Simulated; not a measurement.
Reactions of AlH₅O₂Si, SMILES `[OH][Al]([OH])[SiH3]`.

Computed with an electronic-structure code on PBE0-D4/def2-TZVP structures; ΔE is electronic, products minus reactants. CBS: MP2 limit from def2 TZ/QZ plus the TZ coupled-cluster correction, frozen cores. This one scheme is used for every species. No spin–orbit coupling; open shells (•) take unrestricted orbitals. For Ga, Ge outer-core shells are correlated without core-valence functions, which leaves a few kJ/mol of doubt a bond. Scalar relativity is left out up to krypton. One conformer a species, not always the lowest.

**Question.** Order these by ΔE at CCSD(T)/CBS, lowest first. (An estimate is asked.)
A. `[OH][Al]([OH])[SiH3]` + H₂ → `[OH][AlH][SiH3]` + H₂O
B. `[OH][Al]([OH])[SiH3]` + `[CH3][GeH]([OH])[F]` → `[CH3][Al]([OH])[SiH3]` + `[OH][GeH]([OH])[F]`
C. `[OH][Al]([OH])[SiH3]` + `[CH3][GaH][SH]` → `[CH3][Ga]([SiH3])[SH]` + `[OH][AlH][OH]`
D. `[OH][Al]([OH])[SiH3]` + CH₃SH → `CS[SiH3]` + `[OH][AlH][OH]`
E. `[OH][Al]([OH])[SiH3]` + `ClC1C[SiH2]1` → `[SiH3]C1(Cl)C[SiH2]1` + `[OH][AlH][OH]`
F. `[OH][Al]([OH])[SiH3]` → `[OH][Al][OH]`• + `[SiH3]`•
G. `[OH][Al]([OH])[SiH3]` + HCl → `[OH][Al]([SiH3])[Cl]` + H₂O

**Answer.** D (-11.2 kcal/mol), G (-8.0 kcal/mol), C (-3.3 kcal/mol), E (-0.6 kcal/mol), B (+23.0 kcal/mol), A (+29.5 kcal/mol), F (+74.8 kcal/mol).

Largest T1 diagnostic: 0.016, for `[OH][Al][OH]`•.

Wall-clock times of runs on species here (2 to 12 atoms): PBE0-D4/def2-TZVP relaxation (18 runs), 0.15 to 85 s each; PBE0-D4/def2-TZVP vibrational analysis (16 runs), 0.15 s to 2.7 min each. They ran on 2 to 4 threads of various AMD EPYC, Arm Neoverse and Intel Xeon processors (where recorded). Some hosts were shared with other jobs. The program was a development build.
